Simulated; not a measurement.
Cu(CO)(SMe) (C₂H₃CuOS), 8 atoms. Hardware: 4 threads of AMD EPYC 9R45 on a shared host.

Correlated methods freeze 17 core orbitals.

How many basis functions does each of these runs have, and roughly what does it cost? PBE0-D4/def2-TZVP, charge 0 singlet, energy, from earlier orbitals; PBE0-D4/def2-SVP, charge 1 doublet at the geometry of the charge 0 singlet, energy with a search over starts; PBE-D4/def2-TZVP, charge 0 singlet, energy, from earlier orbitals; ωB97X-V/def2-TZVP, charge 0 singlet, energy, from earlier orbitals; r2SCAN-D4/def2-TZVP, charge 1 doublet at the geometry of the charge 0 singlet, energy, from earlier orbitals; PBE-D4/def2-TZVP, charge 0 triplet at the geometry of the charge 0 singlet, energy, from earlier orbitals; PBE-D4/def2-TZVP, charge 1 doublet at the geometry of the charge 0 singlet, energy, from earlier orbitals; CAM-B3LYP-D4/def2-TZVP, charge 0 singlet, energy, from earlier orbitals; RPA@PBE/def2-TZVP, charge 0 singlet, energy, from earlier orbitals; CCSD(T)/def2-TZVP, charge 0 singlet, energy, from earlier orbitals; r2SCAN-D4/def2-TZVP, charge 0 singlet, energy, from earlier orbitals; PBE0-D4/def2-SVP, charge 0 singlet, energy, from earlier orbitals.

Other jobs shared the machine, so times can vary by a factor of up to 3. A dash marks memory too small to be measured apart from the calling script's.

| run | functions | fitting or Cholesky vectors | wall time | peak host memory (GiB) |
| --- | --- | --- | --- | --- |
| PBE0-D4/def2-SVP, charge 0 singlet, energy, from earlier orbitals | 106 | 1083 | 0.6 s | – |
| PBE-D4/def2-TZVP, charge 0 singlet, energy, from earlier orbitals | 193 | 1357 | 0.8 s | – |
| PBE0-D4/def2-TZVP, charge 0 singlet, energy, from earlier orbitals | 193 | 1456 | 1.1 s | – |
| PBE0-D4/def2-SVP, charge 1 doublet at the geometry of the charge 0 singlet, energy with a search over starts | 106 | 1083 | 1.1 s | – |
| PBE-D4/def2-TZVP, charge 1 doublet at the geometry of the charge 0 singlet, energy, from earlier orbitals | 193 | 1357 | 1.2 s | – |
| CAM-B3LYP-D4/def2-TZVP, charge 0 singlet, energy, from earlier orbitals | 193 | 1456 | 1.3 s | 0.59 |
| r2SCAN-D4/def2-TZVP, charge 0 singlet, energy, from earlier orbitals | 193 | 1357 | 1.4 s | – |
| PBE-D4/def2-TZVP, charge 0 triplet at the geometry of the charge 0 singlet, energy, from earlier orbitals | 193 | 1357 | 1.6 s | – |
| RPA@PBE/def2-TZVP, charge 0 singlet, energy, from earlier orbitals | 193 | 1441 | 1.6 s | – |
| r2SCAN-D4/def2-TZVP, charge 1 doublet at the geometry of the charge 0 singlet, energy, from earlier orbitals | 193 | 1357 | 2.5 s | – |
| ωB97X-V/def2-TZVP, charge 0 singlet, energy, from earlier orbitals | 193 | 1445 | 2.8 s | 0.68 |
| CCSD(T)/def2-TZVP, charge 0 singlet, energy, from earlier orbitals | 193 | 1441 | 21 s | 2.3 |
